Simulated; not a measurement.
Reactions of C₄H₈Si (`C#C[SiH2]CC`).

Program: an electronic-structure code. Geometries: PBE0-D4/def2-TZVP. ΔE: electronic, gas phase. CBS: MP2 limit from def2 TZ/QZ plus the TZ coupled-cluster correction, frozen cores. This one scheme is used for every species, atoms too. DFT in def2-TZVPP. Open shells (•) are unrestricted, without spin–orbit coupling. Spin–orbit coupling would lower the free atoms: a little for C, Si. Bonds to Ga are less sure, by a few kJ/mol each and by 10 to 20 or more in all where they break to atoms, as the def2 sets lack core-valence functions. Scalar relativity is left out up to krypton. One conformer a species, not always the lowest.

| reaction | PBE0-D4 (eV) | CCSD(T)/CBS(def2) (eV) |
| --- | --- | --- |
| `C#C[SiH2]CC` + `[OH][GaH2]` → `CC[O][GaH2]` + `C#C[SiH3]` | 0.89 | 0.91 |
| `C#C[SiH2]CC` + `N=CO` → `C#COC=N` + `CC[SiH3]` | 1.50 | 1.64 |
| `C#C[SiH2]CC` → 4 C• + 8 H• + Si• | 53.06 | 52.91 |
| `C#C[SiH2]CC` + H₂ → `C#C[SiH3]` + `CC` | -0.25 | -0.24 |
| `C#C[SiH2]CC` + `CC(C)F` → `C#CC(C)(C)F` + `CC[SiH3]` | 0.64 | 0.68 |
| `C#C[SiH2]CC` → `CC#C[SiH2]C` | -0.45 | -0.35 |
| `C#C[SiH2]CC` + `B[SiH2]O` → `B[SiH2]OCC` + `C#C[SiH3]` | 0.79 | 0.79 |
| `C#C[SiH2]CC` + H–F → `C#C[SiH2]F` + `CC` | -1.33 | -1.40 |
| `C#C[SiH2]CC` → `CCC1=C[SiH2]1` | 0.22 | 0.52 |
| `C#C[SiH2]CC` → `C#C` + `CC[SiH]` | 2.96 | 2.87 |

Largest T1 diagnostic: 0.015, for `[OH][GaH2]`.

Wall times of runs on species here (2 to 14 atoms): PBE0-D4/def2-TZVPP single point (19 runs), 0.05 to 3.7 s each; PBE0-D4/def2-TZVP vibrational analysis (16 runs), 0.15 s to 4.4 min each. They ran on 2 to 4 threads of various Arm Neoverse and Intel Xeon processors (where recorded). Some hosts were shared, so the times are rough. The program was a development build.
